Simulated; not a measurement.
`[CH3][Ti]([OH])([F])[Cl]` + NH₃ → `[CH3][Ti]([NH2])([OH])[F]` + HCl  (ligand exchange at a Ti–Cl bond)

Isolated molecules relaxed with PBE0-D4/def2-TZVP; ΔE leaves out vibrations. CCSD(T)/CBS is the MP2 limit (def2-TZVPP, def2-QZVPP) plus CCSD(T) − MP2 in def2-TZVPP, frozen cores. This one scheme is used for every species. DFT in def2-TZVPP. B3LYP here is the variant with VWN-RPA as its local correlation; programs differ in this. For Ti outer-core shells are correlated without core-valence functions, which leaves a few kJ/mol of doubt a bond. Scalar relativity is left out up to krypton. Each species was taken in one conformer, which may not be the lowest.

```csv
level,ΔE (kJ/mol),difference from CCSD(T)/CBS
PBE-D4,87.5,2.3
revPBE-D4,85.7,0.5
B3LYP-D4,87.8,2.6
ωB97X-V,87.4,2.2
ωB97M-V,87.2,2.0
r2SCANh,94.1,8.9
CAM-B3LYP,85.6,0.4
RPA@PBE/def2-TZVPP,79.9,-5.3
MP2/def2-SVP,85.4,0.2
SCS-MP2/def2-TZVPP,87.7,2.5
CCSD(T)/CBS,85.2,0
```

Largest T1 diagnostic among the species: 0.023, so the coupled-cluster value is less sure than usual.

In def2-TZVPP, CCSD(T) changes the Hartree–Fock value by −12.5 kJ/mol (the triples alone add +0.3 kJ/mol) and MP2 changes it by −7.3 kJ/mol. Leaving LDA and LC-ωPBE aside and taking each functional with its dispersion term where it has one, the values, not all of them listed here, spread over 12.7 kJ/mol, from CAM-B3LYP-D4 to B97M-V. LDA lies −4.8 kJ/mol from PBE without D4.

CCSD(T)/CBS has its own doubt, a few kJ/mol and more with outer-core shells, so smaller differences from it don't rank the levels.

Wall times of runs on species here (2 to 11 atoms): CCSD(T)/def2-SVP single point (4 runs), 0.1 to 17 s each on 2 to 4 threads, plus one NVIDIA H100 GPU for one of the runs; PBE0-D4/def2-TZVP vibrational analysis (4 runs), 1.5 s to 4.3 min each on 2 to 4 threads, plus one NVIDIA H100 GPU for one of the runs. They ran on AMD EPYC 7R13 or Arm Neoverse N1 (where recorded). Some hosts and some GPUs were shared, so the times are rough. The program was a development build.
